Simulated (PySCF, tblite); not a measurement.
Species: C₂H₇BrOSi.
Bonds: Si1–O2, O2–C3, C3–C4, C4–Br5. Hydrogens: H6, H7, H8 on Si1; H9, H10 on C3; H11, H12 on C4.

Computed with GFN2-xTB (tblite), gas phase: nudged elastic band of 9 images (0 to 8), spring 0.2 eV/Å², climbing image at the end, force threshold 0.05 eV/Å. The top image wasn't refined or checked by frequencies; at this threshold it can lie a kcal/mol or more above the true saddle point of the method.

Path: rotation about C3–C4 (sp3 carbon bound to oxygen, sp3 C–Br carbon), followed by the dihedral O2–C3–C4–Br5.

Image 0 (start, dihedral 179°):
```
atom  x, y, z in Å
Si1     2.140   -0.122    0.141
O2      0.555    0.022    0.476
C3     -0.514    0.156   -0.403
C4     -1.800   -0.018    0.387
Br5    -3.326    0.177   -0.785
H6      2.625   -0.264    1.502
H7      2.641    1.063   -0.558
H8      2.373   -1.292   -0.710
H9     -0.494    1.147   -0.875
H10    -0.457   -0.599   -1.198
H11    -1.855   -1.011    0.832
H12    -1.887    0.740    1.164
```

Image 8 (end, +0.057 eV, dihedral -69°):
```
atom  x, y, z in Å
Si1     2.054   -0.421    0.017
O2      0.501   -0.160    0.417
C3     -0.488    0.522   -0.278
C4     -1.846    0.195    0.318
Br5    -2.338   -1.646   -0.056
H6      2.429   -1.245    1.151
H7      2.778    0.852   -0.066
H8      2.148   -1.084   -1.286
H9     -0.322    1.607   -0.193
H10    -0.468    0.260   -1.343
H11    -1.819    0.295    1.401
H12    -2.627    0.823   -0.107
```

Q: What do the inner images look like?

A: 
Image 1: +0.013 eV, dihedral -167°
```
atom  x, y, z in Å
Si1     2.137   -0.165    0.129
O2      0.557    0.003    0.477
C3     -0.511    0.212   -0.388
C4     -1.803    0.019    0.392
Br5    -3.309   -0.112   -0.818
H6      2.616   -0.384    1.482
H7      2.665    1.046   -0.505
H8      2.351   -1.291   -0.786
H9     -0.469    1.227   -0.806
H10    -0.466   -0.497   -1.225
H11    -1.767   -0.911    0.958
H12    -2.000    0.853    1.064
```

Image 2: +0.048 eV, dihedral -153°
```
atom  x, y, z in Å
Si1     2.131   -0.204    0.117
O2      0.556   -0.011    0.479
C3     -0.506    0.266   -0.375
C4     -1.809    0.053    0.389
Br5    -3.261   -0.406   -0.808
H6      2.604   -0.518    1.452
H7      2.689    1.029   -0.443
H8      2.316   -1.277   -0.866
H9     -0.437    1.301   -0.736
H10    -0.463   -0.396   -1.249
H11    -1.696   -0.781    1.081
H12    -2.122    0.943    0.933
```

Image 3: +0.089 eV, dihedral -139°
```
atom  x, y, z in Å
Si1     2.123   -0.244    0.103
O2      0.553   -0.034    0.476
C3     -0.501    0.317   -0.363
C4     -1.816    0.084    0.382
Br5    -3.181   -0.691   -0.759
H6      2.587   -0.645    1.419
H7      2.709    1.008   -0.383
H8      2.286   -1.260   -0.941
H9     -0.405    1.371   -0.654
H10    -0.460   -0.284   -1.278
H11    -1.651   -0.626    1.191
H12    -2.242    1.002    0.782
```

Image 4: +0.115 eV, dihedral -125°
```
atom  x, y, z in Å
Si1     2.114   -0.283    0.088
O2      0.546   -0.064    0.466
C3     -0.497    0.364   -0.350
C4     -1.823    0.111    0.372
Br5    -3.065   -0.953   -0.676
H6      2.563   -0.765    1.381
H7      2.726    0.984   -0.324
H8      2.260   -1.241   -1.012
H9     -0.377    1.435   -0.563
H10    -0.462   -0.167   -1.308
H11    -1.631   -0.453    1.284
H12    -2.353    1.030    0.615
```

Image 5 (top): +0.116 eV, dihedral -111°
```
atom  x, y, z in Å
Si1     2.102   -0.320    0.072
O2      0.537   -0.096    0.449
C3     -0.495    0.407   -0.336
C4     -1.828    0.136    0.362
Br5    -2.917   -1.182   -0.564
H6      2.534   -0.880    1.340
H7      2.740    0.958   -0.262
H8      2.238   -1.217   -1.080
H9     -0.355    1.489   -0.469
H10    -0.468   -0.051   -1.332
H11    -1.636   -0.270    1.354
H12    -2.448    1.026    0.441
```

Image 6: +0.096 eV, dihedral -97°
```
atom  x, y, z in Å
Si1     2.088   -0.358    0.054
O2      0.524   -0.127    0.429
C3     -0.494    0.448   -0.322
C4     -1.832    0.160    0.351
Br5    -2.736   -1.380   -0.420
H6      2.497   -0.999    1.290
H7      2.750    0.927   -0.194
H8      2.216   -1.183   -1.150
H9     -0.339    1.535   -0.377
H10    -0.479    0.063   -1.348
H11    -1.665   -0.077    1.401
H12    -2.528    0.991    0.260
```

Image 7: +0.071 eV, dihedral -83°
```
atom  x, y, z in Å
Si1     2.070   -0.393    0.035
O2      0.508   -0.153    0.409
C3     -0.494    0.487   -0.307
C4     -1.836    0.181    0.339
Br5    -2.535   -1.534   -0.249
H6      2.454   -1.120    1.231
H7      2.758    0.894   -0.120
H8      2.195   -1.138   -1.219
H9     -0.325    1.574   -0.292
H10    -0.488    0.166   -1.356
H11    -1.718    0.113    1.420
H12    -2.589    0.923    0.083
```

The largest changes of bonds and angles from start to top: C4–Br5 1.934 → 1.944 Å, C3–C4 1.519 → 1.529 Å, C3–C4–Br5 110.0 → 113.0°, C3–C4–H11 111.0 → 109.1°, Br5–C4–H12 107.4 → 105.7°. GFN2-xTB torsional profiles can miss by a kcal/mol or more and can put conformers in the wrong order.

Q: What do single points at PBE0/pcSseg-1 (PySCF, no dispersion term) give on some images?

A: 
```
image  GFN2-xTB E (eV)  DFT E (eV)  HOMO (eV)  LUMO (eV)  dipole (D)
    0            0.000       0.000      -8.00      -0.12        1.52
    2            0.048       0.074      -7.97      -0.14        1.54
    5            0.116       0.172      -7.83      -0.05        1.96
    6            0.096       0.127      -7.81       0.03        2.13
    8            0.057       0.024      -7.78       0.21        2.38
```

Energies count from image 0 at each level. At the GFN2-xTB top the DFT energy is 4.0 kcal/mol against 2.7; the geometries weren't optimised at the DFT level.

What follows is the cost of the whole band run. Time: 1.9 s of wall time. Hardware: an Arm Neoverse V1 with one thread, on a shared host.
